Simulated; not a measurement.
Exchange energies: the exact (Fock) value of the Kohn-Sham orbitals and density-functional approximations, in hartree. Species: Mo [Kr] 4d5 5s1; Ag [Kr] 4d10 5s1; Lu3+ [Xe] 4f14; Og [Rn] 5f14 6d10 7s2 7p6. Method: non-relativistic Kohn-Sham, LDA (Slater exchange, Perdew-Wang correlation), spin-polarised, spherical densities, point nucleus; computed with a radial shooting solver on a logarithmic mesh with Libxc functionals. Every spin shell is full or empty, so the densities are truly spherical. Functionals are evaluated on that one density, not self-consistently.

| functional | Mo | Ag | Lu3+ | Og |
|---|---|---|---|---|
| exact | -119.722 | -143.783 | -281.893 | -645.651 |
| LDA | -113.55 | -136.72 | -271.13 | -624.88 |
| B88 | -119.83 | -143.90 | -282.72 | -645.74 |
| PBEsol | -116.90 | -140.54 | -277.17 | -635.54 |
| revPBE | -119.46 | -143.46 | -281.80 | -643.74 |
| B86b | -119.81 | -143.87 | -282.54 | -645.24 |
| G96 | -120.18 | -144.35 | -283.81 | -648.55 |
| APBE | -120.21 | -144.33 | -283.28 | -646.55 |
| TPSS | -119.53 | -143.48 | -281.37 | -642.18 |
| revTPSS | -118.73 | -142.55 | -279.92 | -639.86 |

Run times: 4 timed runs behind this took 0.28 to 0.52 s of wall time each, on one thread (processor not recorded).
